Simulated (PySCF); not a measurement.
These compounds are isomers of formula C$_{9}$H$_{9}$ClO.

A. `O=C(Cl)CCc1ccccc1`
B. 4-ethylbenzoyl chloride (SMILES O=C(C1=CC=C(CC)C=C1)Cl)
C. 2,4-dimethylbenzoyl chloride
D. SMILES Cc1ccc(C)c(C(=O)Cl)c1
E. SMILES Cc1ccc(C(=O)Cl)cc1C

Spectrum 1. 1H NMR (500 MHz, computed): δ 8.50 (d, 1H), 8.30 (s, 1H), 7.57 (d, 1H), 2.43 (s, 3H), 2.41 (s, 3H). 13C{1H} NMR (computed): δ 176.4 (C), 152.1 (C), 142.7 (C), 139.5 (CH), 138.6 (CH), 135.2 (CH), 134.2 (C), 23.4 (CH3), 22.7 (CH3).

Spectrum 2. 1H NMR (500 MHz, computed): δ 8.73 (s, 1H), 7.66 (m, 1H), 7.51 (m, 1H), 2.76 (s, 3H), 2.57 (s, 3H). 13C{1H} NMR (computed): δ 176.5 (C), 149.4 (C), 143.8 (CH), 141.9 (CH), 141.7 (C), 136.8 (CH), 133.4 (C), 26.7 (CH3), 23.5 (CH3).

Spectrum 3. 1H NMR (500 MHz, computed): δ 8.57 (d, 2H), 7.60 (d, 2H), 2.72 (q, 2H), 1.25 (t, 3H). 13C{1H} NMR (computed): δ 176.2 (C), 161.2 (C), 140.4 (CH), 133.7 (CH), 133.5 (C), 35.3 (CH2), 21.8 (CH3).

Spectrum 4. 1H NMR (500 MHz, computed): δ 8.83 (d, 1H), 7.45 (d, 1H), 7.41 (s, 1H), 2.81 (s, 3H), 2.55 (s, 3H). 13C{1H} NMR (computed): δ 175.7 (C), 153.1 (C), 153.0 (C), 144.4 (CH), 137.1 (CH), 132.1 (CH), 130.3 (C), 27.7 (CH3), 24.2 (CH3).

Spectrum 5. 1H NMR (500 MHz, computed): δ 7.62 (m, 2H), 7.60 (m, 2H), 7.54 (m, 1H), 3.19 (t, 2H), 2.84 (t, 2H). 13C{1H} NMR (computed): δ 183.8 (C), 145.3 (C), 135.3 (CH), 134.3 (CH), 132.4 (CH), 53.5 (CH2), 35.0 (CH2).

All values are calculated (PySCF): coordinates at the GFN2-xTB level, shieldings: GIAO PBE0/pcSseg-1. Averaged over atoms made equivalent by symmetry, fast rotation or ring inversion, non-relativistic Hamiltonian, one conformer, gas phase.

Referencing at the same level of theory: 1H, 13C against TMS. Where no couplings were computed, multiplicities follow the n + 1 count of equivalent neighbours, and m marks all less simple cases (inequivalent or close neighbours, rings, F or P nearby). Shifts are as computed. Against solution values, carbons near 30 ppm lie about +3 ppm off and those near 130 ppm about +5 ppm; carbons on Cl a further +6 ppm. Of 1211 compounds with measured shifts, 218 miss one by over three times the rms of a fit or turn the order of signals round; such compounds aren't used in these exercises. Carbons bonded to Cl come out too deshielded.

Which spectrum belongs to which compound?

## Answers

1–E, 2–D, 3–B, 4–C, 5–A.

- Spectrum 1 (E): 9 13C signals; δC 139.5 is an aromatic CH; δC 138.6 is an aromatic CH.
- Spectrum 2 (D): 9 13C signals; δC 136.8 is an aromatic CH; δC 26.7 is a methyl carbon on an aromatic ring.
- Spectrum 3 (B): 7 13C signals; δC 133.7 is an aromatic CH; δC 35.3 is an sp3 CH2 on an aromatic ring.
- Spectrum 4 (C): 9 13C signals; δC 137.1 is an aromatic CH; δC 132.1 is an aromatic CH.
- Spectrum 5 (A): 7 13C signals; δC 135.3 is an aromatic CH; δC 134.3 is an aromatic CH.

Timing: 5 timed runs behind this (PBE0/pcSseg-1 NMR shielding; inputs of 20 atoms) took 50 s to 2.6 min of wall time each (median 60 s), on one thread of various Arm Neoverse and Intel Xeon processors (where recorded). Some hosts were shared with other jobs.
